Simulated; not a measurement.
Cost and result up the ladder for Cu(C2H4)(NH2) (C2H6CuN) (10 atoms). Charge 0, multiplicity 1. Geometry: PBE0-D4/def2-SVP.

```tsv
atom	x (Å)	y (Å)	z (Å)
C1	-1.4551	0.3996	0.2059
C2	-0.5220	1.4192	0.1523
Cu3	0.3841	-0.3583	-0.0700
N4	1.6857	-1.5539	-0.3056
H5	-2.0476	0.1265	-0.6739
H6	-1.8187	0.0138	1.1642
H7	-0.1200	1.8686	1.0666
H8	-0.3496	1.9819	-0.7713
H9	2.2212	-2.0009	0.4312
H10	2.0220	-1.8964	-1.1994
```

The program on 2 threads of Arm Neoverse V1 on a shared host. Times are rough, and most runs start from the orbitals of an earlier one. PBE0-D4/def2-TZVP serves as the yardstick here, not as an exact answer. Differences are given only for rows in sets of like size (and for xTB, whose basis is part of the method), since another set adds its own error. Binding counts from free atoms at the same level (C triplet, Cu doublet, N quartet, H doublet; other spins of the atoms weren't run), without zero-point energy or a counterpoise term.

Correlated methods freeze 12 core orbitals. No other spin state of charge 0 was run.

Correlated methods converge slowly with the basis.

```tsv
level	functions	wall time
PBE-D4/def2-SVP	103	1.9 s
PBE0-D4/def2-SVP	103	2.2 s
BLYP-D4/def2-TZVP	174	3.3 s
PBE-D4/def2-TZVP (with forces)	174	3.4 s
PBE0-D4/def2-TZVP	174	4 s
r2SCAN-D4/def2-TZVP	174	6 s
B97M-V/def2-TZVP	174	13 s
CCSD(T)/def2-TZVP	174	73 s
```

(1) Estimate what each level gives for the binding energy per atom (eV).

## Answers

(1) 
| level | binding energy per atom (eV) | difference from PBE0-D4/def2-TZVP (eV) | remarks |
| --- | --- | --- | --- |
| PBE-D4/def2-SVP | 3.80 | – | – |
| PBE0-D4/def2-SVP | 3.67 | – | – |
| BLYP-D4/def2-TZVP | 3.67 | 0.03 | – |
| PBE-D4/def2-TZVP (with forces) | 3.75 | 0.12 | – |
| PBE0-D4/def2-TZVP | 3.63 | 0.00 | – |
| r2SCAN-D4/def2-TZVP | 3.68 | 0.04 | – |
| B97M-V/def2-TZVP | 3.65 | 0.01 | – |
| CCSD(T)/def2-TZVP | 3.50 | -0.13 | test for broken spin undecided |
